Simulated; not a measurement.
Program: an electronic-structure code.

Input:

```yaml
crystal:
  periodic: [false, false, false]
  atoms:
    - { symbol: Sn, position_ang: [-1.113127, 1.796376, 0.747637] }
    - { symbol: Si, position_ang: [1.498706, -0.548735, -0.249438] }
    - { symbol: "N", position_ang: [-0.292109, -0.423508, -0.118809] }
    - { symbol: H, position_ang: [-0.725687, -1.095401, 0.528088] }
    - { symbol: H, position_ang: [-2.181234, 1.724087, -0.720108] }
    - { symbol: H, position_ang: [-2.285855, 0.754921, 1.663991] }
    - { symbol: H, position_ang: [1.933444, 0.532762, -1.18887] }
    - { symbol: H, position_ang: [2.044097, -0.348371, 1.130289] }
    - { symbol: H, position_ang: [1.9178, -1.894303, -0.78025] }
    - { symbol: H, position_ang: [-0.795836, -0.498027, -1.012629] }
magnetization:
  spin_polarized: true
basis:
  gaussian: { orbitals: def2-SVP }
hamiltonian:
  xc: revpbe
  dispersion: d4
neb:
  order_check: false
  images: 7
  f_tol: 0.05
  max_iterations: 8
  final_atoms:
    - { symbol: Sn, position_ang: [-1.20521281, 1.31909946, 1.49387525] }
    - { symbol: Si, position_ang: [0.95380136, -1.05809309, 0.21875968] }
    - { symbol: "N", position_ang: [-0.6561602, -0.3737983, 0.39273221] }
    - { symbol: H, position_ang: [1.06938404, -2.44043193, 0.81783813] }
    - { symbol: H, position_ang: [0.65205243, 2.12834747, -1.96578097] }
    - { symbol: H, position_ang: [-2.94900716, 1.06375278, 1.04731506] }
    - { symbol: H, position_ang: [0.28498928, 1.53626074, -1.64523067] }
    - { symbol: H, position_ang: [1.89765959, -0.13479913, 0.94206507] }
    - { symbol: H, position_ang: [1.37214127, -1.16313041, -1.22762375] }
    - { symbol: H, position_ang: [4.58055118, 5.12259341, 5.925951] }
  initial_path: idpp
```

Launched with:

```bash
$ dft run input.yaml --threads 2 --pin off --max-ram 3072MiB --backend cpu --events-out ev --progress --plain --runs-dir out
```

Task: What does the program answer?

Result: The calculation hadn't finished when its time ran out.

```
[...]
Error: SIGTERM received: run cancelled behind 674 evaluations of the mean field
```

Run time: the revPBE-D4/def2-SVP path search behind this (10 atoms in its input) was stopped at its time limit after 90 s of wall time on 2 threads of Arm Neoverse V1, with a peak memory of 0.22 GiB. The host was shared, and the program was a development build.
